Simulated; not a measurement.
# Nudged elastic band run: BrCl2GeH3O

Input:

```yaml
crystal:
  periodic: [false, false, false]
  atoms:
    - { symbol: Ge, position_ang: [-0.266054, -0.316385, -0.103266] }
    - { symbol: Cl, position_ang: [-0.408976, -0.080313, 2.064029] }
    - { symbol: O, position_ang: [1.402274, -0.233232, -0.566087] }
    - { symbol: H, position_ang: [1.838122, 0.590698, -0.220301] }
    - { symbol: Cl, position_ang: [-1.408553, 1.291516, -0.908033] }
    - { symbol: H, position_ang: [-0.833655, -1.684838, -0.481661] }
    - { symbol: Br, position_ang: [2.080354, 2.293866, 1.302864] }
    - { symbol: H, position_ang: [1.06269, 1.424389, 1.918354] }
basis:
  gaussian: { orbitals: def2-SVP }
hamiltonian:
  xc: lda
neb:
  order_check: false
  images: 5
  f_tol: 0.05
  max_iterations: 60
  spring: 0.5
  final_atoms:
    - { symbol: Ge, position_ang: [-0.28226496, 0.45571887, -0.3514368] }
    - { symbol: Cl, position_ang: [1.87093377, -0.35970501, 2.38216505] }
    - { symbol: O, position_ang: [1.31385011, -0.17078063, -0.63342387] }
    - { symbol: H, position_ang: [1.74504911, -0.40155651, 0.23290008] }
    - { symbol: Cl, position_ang: [-0.92019676, 1.28733773, -2.19304347] }
    - { symbol: H, position_ang: [-1.33050069, -0.52804523, 0.19540215] }
    - { symbol: Br, position_ang: [-0.14029442, 2.21254628, 1.18575257] }
    - { symbol: H, position_ang: [1.20962584, 0.7901855, 2.1875833] }
  initial_path:
    images:
      - { positions_ang: [[-0.266054, -0.316385, -0.103266], [-0.408976, -0.080313, 2.064029], [1.402274, -0.233232, -0.566087], [1.838122, 0.590698, -0.220301], [-1.408553, 1.291516, -0.908033], [-0.833655, -1.684838, -0.481661], [2.080354, 2.293866, 1.302864], [1.06269, 1.424389, 1.918354]] }
      - { positions_ang: [[-0.17281005, -0.21404816, -0.07055205], [-0.26013163, -0.07485785, 2.2307478], [1.49346079, -0.13159377, -0.58019433], [1.90201109, 0.10582256, -0.39630158], [-1.30967461, 1.45199399, -0.83745676], [-0.77869594, -1.55383808, -0.50189403], [1.69913027, 2.31774249, 1.1646991], [0.89291207, 1.38447984, 1.99685084]] }
      - { positions_ang: [[-0.07956609, -0.11171133, -0.0378381], [-0.11128725, -0.0694027, 2.3974666], [1.58464759, -0.02995555, -0.59430166], [1.96590018, -0.37905288, -0.57230216], [-1.21079622, 1.61247197, -0.76688052], [-0.72373687, -1.42283817, -0.52212706], [1.31790654, 2.34161898, 1.0265342], [0.72313413, 1.34457068, 2.07534769]] }
      - { positions_ang: [[0.01367786, -0.00937449, -0.00512414], [0.03755712, -0.06394755, 2.56418541], [1.67583438, 0.07168268, -0.608409], [2.02978927, -0.86392832, -0.74830274], [-1.11191783, 1.77294996, -0.69630428], [-0.66877781, -1.29183825, -0.54236009], [0.9366828, 2.36549547, 0.8883693], [0.5533562, 1.30466151, 2.15384453]] }
      - { positions_ang: [[-0.08496975, 0.14565663, -0.1205617], [0.64868267, -0.16253337, 2.50351195], [1.55517296, -0.00913843, -0.61674729], [1.93487588, -0.70980438, -0.42123513], [-1.04801081, 1.61107922, -1.19521734], [-0.8893521, -1.03724058, -0.29643934], [0.5776904, 2.31451241, 0.98749706], [0.77211275, 1.13316951, 2.16509079]] }
      - { positions_ang: [[-0.18361735, 0.30068775, -0.23599925], [1.25980822, -0.26111919, 2.4428385], [1.43451153, -0.08995953, -0.62508558], [1.8399625, -0.55568045, -0.09416753], [-0.98410378, 1.44920847, -1.69413041], [-1.1099264, -0.7826429, -0.0505186], [0.21869799, 2.26352934, 1.08662481], [0.99086929, 0.9616775, 2.17633705]] }
      - { positions_ang: [[-0.28226496, 0.45571887, -0.3514368], [1.87093377, -0.35970501, 2.38216505], [1.31385011, -0.17078063, -0.63342387], [1.74504911, -0.40155651, 0.23290008], [-0.92019676, 1.28733773, -2.19304347], [-1.33050069, -0.52804523, 0.19540215], [-0.14029442, 2.21254628, 1.18575257], [1.20962584, 0.7901855, 2.1875833]] }
```

Command:

```bash
$ dft run input.yaml --threads 4 --pin off --max-ram 5120MiB --backend cpu --events-out ev --progress --plain --runs-dir out
```

Output, in part (warnings, iteration lines, the closing report on the highest movable image, with atoms numbered from 0):

```
NEB end point (image 0): max|allowed force component| = 1.761e-2 eV/Å (the criterion of neb.relax_end_points is 1.000e-2)
NEB end point (image 6): max|allowed force component| = 2.193e-2 eV/Å (the criterion of neb.relax_end_points is 1.000e-2)
NEB iter   1: max|band force component| = 1.390e2 eV/Å  barrier→ = 21.4363 eV  barrier← = 21.4170 eV  Δτ_max = 0.2000 Å  (213 SCF iters)
NEB iter   2: max|band force component| = 7.753e1 eV/Å  barrier→ = 11.0228 eV  barrier← = 11.0035 eV  Δτ_max = 0.1986 Å  (155 SCF iters)
NEB iter   3: max|band force component| = 3.733e1 eV/Å  barrier→ = 4.9334 eV  barrier← = 4.9140 eV  Δτ_max = 0.2000 Å  (153 SCF iters)
NEB iter   4: max|band force component| = 1.664e1 eV/Å  barrier→ = 1.9033 eV  barrier← = 1.8840 eV  Δτ_max = 0.2000 Å  (156 SCF iters)
NEB iter   5: max|band force component| = 6.805e0 eV/Å  barrier→ = 1.0919 eV  barrier← = 1.0725 eV  Δτ_max = 0.2000 Å  (152 SCF iters)
NEB iter   6: max|band force component| = 2.331e0 eV/Å  barrier→ = 1.1724 eV  barrier← = 1.1531 eV  Δτ_max = 0.1908 Å  (144 SCF iters)
NEB iter   7: max|band force component| = 8.953e-1 eV/Å  barrier→ = 1.1624 eV  barrier← = 1.1430 eV  Δτ_max = 0.1827 Å  (142 SCF iters)
NEB iter   8: max|band force component| = 4.016e0 eV/Å  barrier→ = 1.4739 eV  barrier← = 1.4546 eV  Δτ_max = 0.0951 Å  (138 SCF iters)
NEB iter   9: max|band force component| = 2.202e0 eV/Å  barrier→ = 1.1107 eV  barrier← = 1.0913 eV  Δτ_max = 0.1870 Å  (143 SCF iters)
NEB iter  10: max|band force component| = 2.269e0 eV/Å  barrier→ = 1.0365 eV  barrier← = 1.0171 eV  Δτ_max = 0.0922 Å  (142 SCF iters)
NEB iter  11: max|band force component| = 5.779e-1 eV/Å  barrier→ = 0.9547 eV  barrier← = 0.9353 eV  CI = image 3  Δτ_max = 0.1874 Å  (133 SCF iters)
NEB iter  12: max|band force component| = 6.938e-1 eV/Å  barrier→ = 1.1484 eV  barrier← = 1.1290 eV  CI = image 3  Δτ_max = 0.0778 Å  (139 SCF iters)
NEB iter  13: max|band force component| = 3.491e-1 eV/Å  barrier→ = 1.1331 eV  barrier← = 1.1137 eV  CI = image 3  Δτ_max = 0.0249 Å  (132 SCF iters)
NEB iter  14: max|band force component| = 1.679e-1 eV/Å  barrier→ = 1.1166 eV  barrier← = 1.0972 eV  CI = image 3  Δτ_max = 0.0943 Å  (131 SCF iters)
NEB iter  15: max|band force component| = 2.561e-1 eV/Å  barrier→ = 1.1133 eV  barrier← = 1.0939 eV  CI = image 3  Δτ_max = 0.0469 Å  (134 SCF iters)
NEB iter  16: max|band force component| = 9.390e-2 eV/Å  barrier→ = 1.1102 eV  barrier← = 1.0908 eV  CI = image 3  Δτ_max = 0.0935 Å  (130 SCF iters)
NEB iter  17: max|band force component| = 7.200e-1 eV/Å  barrier→ = 1.1066 eV  barrier← = 1.0872 eV  CI = image 3  Δτ_max = 0.0469 Å  (130 SCF iters)
NEB iter  18: max|band force component| = 1.016e-1 eV/Å  barrier→ = 1.1031 eV  barrier← = 1.0838 eV  CI = image 3  Δτ_max = 0.0950 Å  (126 SCF iters)
NEB iter  19: max|band force component| = 8.344e-1 eV/Å  barrier→ = 1.0990 eV  barrier← = 1.0797 eV  CI = image 3  Δτ_max = 0.0469 Å  (133 SCF iters)
NEB iter  20: max|band force component| = 1.292e-1 eV/Å  barrier→ = 1.0969 eV  barrier← = 1.0776 eV  CI = image 3  Δτ_max = 0.0927 Å  (126 SCF iters)
NEB iter  21: max|band force component| = 9.565e-2 eV/Å  barrier→ = 1.0936 eV  barrier← = 1.0743 eV  CI = image 3  Δτ_max = 0.0924 Å  (128 SCF iters)
NEB iter  22: max|band force component| = 9.585e-2 eV/Å  barrier→ = 1.0908 eV  barrier← = 1.0715 eV  CI = image 3  Δτ_max = 0.0466 Å  (127 SCF iters)
NEB iter  23: max|band force component| = 8.464e-2 eV/Å  barrier→ = 1.0887 eV  barrier← = 1.0694 eV  CI = image 3  Δτ_max = 0.0465 Å  (130 SCF iters)
NEB iter  24: max|band force component| = 8.264e-2 eV/Å  barrier→ = 1.0873 eV  barrier← = 1.0679 eV  CI = image 3  Δτ_max = 0.0464 Å  (131 SCF iters)
NEB iter  25: max|band force component| = 5.800e-2 eV/Å  barrier→ = 1.0864 eV  barrier← = 1.0671 eV  CI = image 3  Δτ_max = 0.0469 Å  (130 SCF iters)
NEB iter  26: max|band force component| = 1.173e-1 eV/Å  barrier→ = 1.0859 eV  barrier← = 1.0666 eV  CI = image 3  Δτ_max = 0.0233 Å  (130 SCF iters)
NEB iter  27: max|band force component| = 5.456e-2 eV/Å  barrier→ = 1.0856 eV  barrier← = 1.0662 eV  CI = image 3  Δτ_max = 0.0233 Å  (131 SCF iters)
NEB iter  28: max|band force component| = 4.895e-2 eV/Å  barrier→ = 1.0855 eV  barrier← = 1.0662 eV  CI = image 3  Δτ_max = 0.0187 Å  (130 SCF iters)
NEB iter  29: max|band force component| = 4.895e-2 eV/Å  barrier→ = 1.0854 eV  barrier← = 1.0661 eV  CI = image 3  Δτ_max = 0.0000 Å  (169 SCF iters)
Total energy: -153403.85676134 eV, -5637.4877551106 hartree
Atom 0 at     0.210916     0.206452     0.048459 Å, force     0.003854    -0.018389    -0.014800 eV/Å
Atom 1 at    -0.433505     0.048184     2.442927 Å, force     0.004209     0.022538     0.011088 eV/Å
Atom 2 at     1.760629     0.083694    -0.794139 Å, force    -0.000569     0.003712     0.000432 eV/Å
Atom 3 at     1.810430    -0.793992    -1.228248 Å, force     0.002417     0.004038    -0.000270 eV/Å
Atom 4 at    -1.274480     1.407350    -0.912837 Å, force     0.005234     0.014185     0.005157 eV/Å
Atom 5 at    -0.345075    -1.239756    -0.018173 Å, force     0.005457    -0.000497     0.000023 eV/Å
Atom 6 at     1.335942     2.236850     1.178846 Å, force    -0.009564    -0.009136    -0.019874 eV/Å
Atom 7 at     0.401346     1.336918     2.289064 Å, force    -0.011037    -0.016451     0.018244 eV/Å
Dipole moment:     0.053241    -0.419019    -0.020190 e Å
```

The forces met the threshold. The band force fell under the threshold earlier too, but the program's further tests of the path sent the band on. Another band between the same ends (5 images) ends at a top of the same energy, where a vibrational analysis finds 1 clearly imaginary mode. The orbitals stay closed-shell, which can raise the energy where a bond breaks towards radicals; this wasn't checked here.

Final band (atoms are numbered from 1 in the order of the input):

```csv
image,path coordinate (Å),energy (eV),Ge1–Cl2 (Å),Br7–H8 (Å),Ge1–Br7 (Å)
0,0.00,0.00,2.18,1.47,3.78
1,1.20,0.23,2.18,1.46,3.77
2,2.40,0.44,2.17,1.46,3.57
3,3.62,1.09,2.48,1.71,2.58
4,5.37,0.31,3.60,2.28,2.30
5,7.14,0.21,3.41,2.25,2.33
6,8.88,0.02,3.57,2.20,2.34
```

The run took 110 s on 4 threads of Arm Neoverse V2, on a shared host, peak memory 0.21 GiB.
